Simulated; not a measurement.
Molecular dynamics of H₆OW

input.yaml

```yaml
crystal:
  periodic: [false, false, false]
  atoms:
    - { symbol: W, position_ang: [0.220173, 0.166134, 0.244318] }
    - { symbol: O, position_ang: [-0.33835, 0.190655, 2.039795] }
    - { symbol: H, position_ang: [-1.117075, -0.225208, 2.453176] }
    - { symbol: H, position_ang: [1.730775, -0.631901, 0.093301] }
    - { symbol: H, position_ang: [0.2017, 1.747591, -0.419957] }
    - { symbol: H, position_ang: [-1.153164, -0.758123, 0.048037] }
    - { symbol: H, position_ang: [0.268758, -1.157231, -0.81384] }
    - { symbol: H, position_ang: [-0.722318, 0.386683, -1.147731] }
basis:
  gaussian: { orbitals: def2-SVP }
hamiltonian:
  xc: pbe
md:
  timestep: 3.0
  n_steps: 40
  ensemble: nvt_nose_hoover
  temperature: 700.0
  initial_velocities: maxwell_boltzmann
  seed: 170420
```

Launched with:

```bash
$ dft run input.yaml --threads 1 --pin off --max-ram 2048MiB --backend cpu --events-out ev --progress --plain --runs-dir out
```

It starts from a relaxed structure.

Output, in part (step lines, the closing report, with atoms numbered from 0):

```
md step     0: t =     0.00 fs  T =   700.0 K  F+E_penalty+E_count = -3966.24013076 eV  E_kin = 0.542892 eV  conserved = -3965.69723876 eV  (28 SCF iters)
md step     1: t =     3.00 fs  T =   412.2 K  F+E_penalty+E_count = -3965.92680097 eV  E_kin = 0.319702 eV  conserved = -3965.60712835 eV  (34 SCF iters)
md step     2: t =     6.00 fs  T =   375.9 K  F+E_penalty+E_count = -3965.94556568 eV  E_kin = 0.291508 eV  conserved = -3965.65431398 eV  (35 SCF iters)
md step     3: t =     9.00 fs  T =   254.9 K  F+E_penalty+E_count = -3965.80186532 eV  E_kin = 0.197667 eV  conserved = -3965.60483864 eV  (35 SCF iters)
md step     4: t =    12.00 fs  T =   109.1 K  F+E_penalty+E_count = -3965.59894833 eV  E_kin = 0.084637 eV  conserved = -3965.51532372 eV  (39 SCF iters)
md step     5: t =    15.00 fs  T =   358.8 K  F+E_penalty+E_count = -3965.61959432 eV  E_kin = 0.278310 eV  conserved = -3965.34308449 eV  (37 SCF iters)
md step     6: t =    18.00 fs  T =   418.1 K  F+E_penalty+E_count = -3965.89818663 eV  E_kin = 0.324244 eV  conserved = -3965.57729514 eV  (35 SCF iters)
md step     7: t =    21.00 fs  T =   375.7 K  F+E_penalty+E_count = -3965.92435779 eV  E_kin = 0.291394 eV  conserved = -3965.63813603 eV  (39 SCF iters)
md step     8: t =    24.00 fs  T =   447.7 K  F+E_penalty+E_count = -3965.95224856 eV  E_kin = 0.347198 eV  conserved = -3965.61238615 eV  (35 SCF iters)
md step     9: t =    27.00 fs  T =   325.9 K  F+E_penalty+E_count = -3965.66226150 eV  E_kin = 0.252762 eV  conserved = -3965.41908158 eV  (35 SCF iters)
md step    10: t =    30.00 fs  T =   286.2 K  F+E_penalty+E_count = -3965.01277260 eV  E_kin = 0.221945 eV  conserved = -3964.80242580 eV  (35 SCF iters)
md step    11: t =    33.00 fs  T =  1011.8 K  F+E_penalty+E_count = -3965.87140637 eV  E_kin = 0.784693 eV  conserved = -3965.10305394 eV  (35 SCF iters)
md step    12: t =    36.00 fs  T = 51883.2 K  F+E_penalty+E_count = -3958.24991273 eV  E_kin = 40.238504 eV  conserved = -3917.53776137 eV  (62 SCF iters)
md step    13: t =    39.00 fs  T = 205533.9 K  F+E_penalty+E_count = -3960.40804004 eV  E_kin = 159.403867 eV  conserved = -3776.18874140 eV  (57 SCF iters)
md step    14: t =    42.00 fs  T = 123156.8 K  F+E_penalty+E_count = -3957.71463668 eV  E_kin = 95.515470 eV  conserved = -3775.79596041 eV  (46 SCF iters)
md step    15: t =    45.00 fs  T = 84519.2 K  F+E_penalty+E_count = -3958.47614248 eV  E_kin = 65.549732 eV  conserved = -3775.98069502 eV  (40 SCF iters)
md step    16: t =    48.00 fs  T = 62365.7 K  F+E_penalty+E_count = -3960.87577623 eV  E_kin = 48.368338 eV  conserved = -3776.26855286 eV  (40 SCF iters)
md step    17: t =    51.00 fs  T = 43737.2 K  F+E_penalty+E_count = -3961.05661019 eV  E_kin = 33.920833 eV  conserved = -3776.19332734 eV  (41 SCF iters)
md step    18: t =    54.00 fs  T = 30061.2 K  F+E_penalty+E_count = -3960.52961978 eV  E_kin = 23.314262 eV  conserved = -3776.17689174 eV  (40 SCF iters)
md step    19: t =    57.00 fs  T = 20971.7 K  F+E_penalty+E_count = -3960.01188643 eV  E_kin = 16.264800 eV  conserved = -3776.16059962 eV  (40 SCF iters)
md step    20: t =    60.00 fs  T = 15325.2 K  F+E_penalty+E_count = -3959.92273747 eV  E_kin = 11.885594 eV  conserved = -3776.13529521 eV  (42 SCF iters)
md step    21: t =    63.00 fs  T = 12157.8 K  F+E_penalty+E_count = -3960.54419756 eV  E_kin = 9.429100 eV  conserved = -3776.17091951 eV  (41 SCF iters)
md step    22: t =    66.00 fs  T = 10181.5 K  F+E_penalty+E_count = -3961.38614155 eV  E_kin = 7.896368 eV  conserved = -3776.22214511 eV  (40 SCF iters)
md step    23: t =    69.00 fs  T =  8421.6 K  F+E_penalty+E_count = -3961.88688765 eV  E_kin = 6.531475 eV  conserved = -3776.25697745 eV  (40 SCF iters)
md step    24: t =    72.00 fs  T =  6544.8 K  F+E_penalty+E_count = -3961.84316011 eV  E_kin = 5.075908 eV  conserved = -3776.27191864 eV  (40 SCF iters)
md step    25: t =    75.00 fs  T =  4733.1 K  F+E_penalty+E_count = -3961.39993962 eV  E_kin = 3.670781 eV  conserved = -3776.23743188 eV  (39 SCF iters)
md step    26: t =    78.00 fs  T =  3681.8 K  F+E_penalty+E_count = -3961.25429299 eV  E_kin = 2.855475 eV  conserved = -3776.20364290 eV  (40 SCF iters)
md step    27: t =    81.00 fs  T =  3556.7 K  F+E_penalty+E_count = -3961.80185874 eV  E_kin = 2.758444 eV  conserved = -3776.27305410 eV  (40 SCF iters)
md step    28: t =    84.00 fs  T =  3366.3 K  F+E_penalty+E_count = -3962.20926396 eV  E_kin = 2.610776 eV  conserved = -3776.30308790 eV  (40 SCF iters)
md step    29: t =    87.00 fs  T =  2726.6 K  F+E_penalty+E_count = -3962.14072019 eV  E_kin = 2.114667 eV  conserved = -3776.28814318 eV  (41 SCF iters)
md step    30: t =    90.00 fs  T =  1948.1 K  F+E_penalty+E_count = -3961.84995566 eV  E_kin = 1.510879 eV  conserved = -3776.27603717 eV  (41 SCF iters)
md step    31: t =    93.00 fs  T =  1386.0 K  F+E_penalty+E_count = -3961.61320587 eV  E_kin = 1.074939 eV  conserved = -3776.25349882 eV  (41 SCF iters)
md step    32: t =    96.00 fs  T =  1299.3 K  F+E_penalty+E_count = -3961.72783852 eV  E_kin = 1.007684 eV  conserved = -3776.26420257 eV  (35 SCF iters)
md step    33: t =    99.00 fs  T =  1461.3 K  F+E_penalty+E_count = -3962.04648784 eV  E_kin = 1.133297 eV  conserved = -3776.28814289 eV  (41 SCF iters)
md step    34: t =   102.00 fs  T =  1489.0 K  F+E_penalty+E_count = -3962.25270240 eV  E_kin = 1.154794 eV  conserved = -3776.29878153 eV  (41 SCF iters)
md step    35: t =   105.00 fs  T =  1258.1 K  F+E_penalty+E_count = -3962.23705606 eV  E_kin = 0.975758 eV  conserved = -3776.30561072 eV  (40 SCF iters)
md step    36: t =   108.00 fs  T =   857.2 K  F+E_penalty+E_count = -3962.01877442 eV  E_kin = 0.664842 eV  conserved = -3776.28188667 eV  (41 SCF iters)
md step    37: t =   111.00 fs  T =   685.1 K  F+E_penalty+E_count = -3961.95826867 eV  E_kin = 0.531335 eV  conserved = -3776.27286817 eV  (58 SCF iters)
md step    38: t =   114.00 fs  T =   832.3 K  F+E_penalty+E_count = -3962.17727376 eV  E_kin = 0.645529 eV  conserved = -3776.29944172 eV  (41 SCF iters)
md step    39: t =   117.00 fs  T =   898.3 K  F+E_penalty+E_count = -3962.32464182 eV  E_kin = 0.696723 eV  conserved = -3776.30928211 eV  (41 SCF iters)
md step    40: t =   120.00 fs  T =   732.8 K  F+E_penalty+E_count = -3962.26813153 eV  E_kin = 0.568303 eV  conserved = -3776.30238274 eV  (82 SCF iters)
Total energy: -3962.26821411 eV, -145.6106711465 hartree
Atom 0 at     0.269198     0.164188     0.147815 Å, force    -0.152830     0.843687     2.077707 eV/Å
Atom 1 at     0.665931     0.991213     1.626322 Å, force    -0.305975    -1.192835    -1.785734 eV/Å
Atom 2 at   -23.869522   -12.788774    26.250770 Å, force     0.000027     0.000023    -0.000051 eV/Å
Atom 3 at     1.671158    -0.279729    -0.689396 Å, force     0.558215    -0.040367    -0.094314 eV/Å
Atom 4 at    -0.069699     1.401270    -1.024581 Å, force    -0.200275    -0.152497    -0.052749 eV/Å
Atom 5 at    -1.547034    -0.334482    -0.104066 Å, force     0.146638     0.208901     0.007409 eV/Å
Atom 6 at    -0.389291    -1.487535     0.400668 Å, force     0.023779     0.511775    -0.095039 eV/Å
Atom 7 at    -1.468053     0.499546    -0.457534 Å, force    -0.069579    -0.178687    -0.057230 eV/Å
Dipole moment:     1.314144     0.807902    -2.226273 e Å
```

The run went to its last step. The conserved energy changed by up to 24000 meV per atom, so the integration failed: the time step of 3 fs is too long for the fastest motions that this run met, and the later frames carry no physical meaning.

Parted: O2–H3 0.97 → 37.39 Å. It ends as H + H5OW. Pairs count as bonded within 1.25 times the sum of covalent radii (0.12 Å more for H–H).

Last frame:

```xyz
8
Properties=species:S:1:pos:R:3
W 0.269 0.164 0.148
O 0.666 0.991 1.626
H -23.869 -12.789 26.251
H 1.671 -0.280 -0.689
H -0.070 1.401 -1.025
H -1.547 -0.335 -0.104
H -0.389 -1.488 0.401
H -1.468 0.499 -0.458
```

The run took 52 s on 1 thread of Intel(R) Xeon(R) 6975P-C (Granite Rapids) (shared host), peak memory 0.12 GiB.
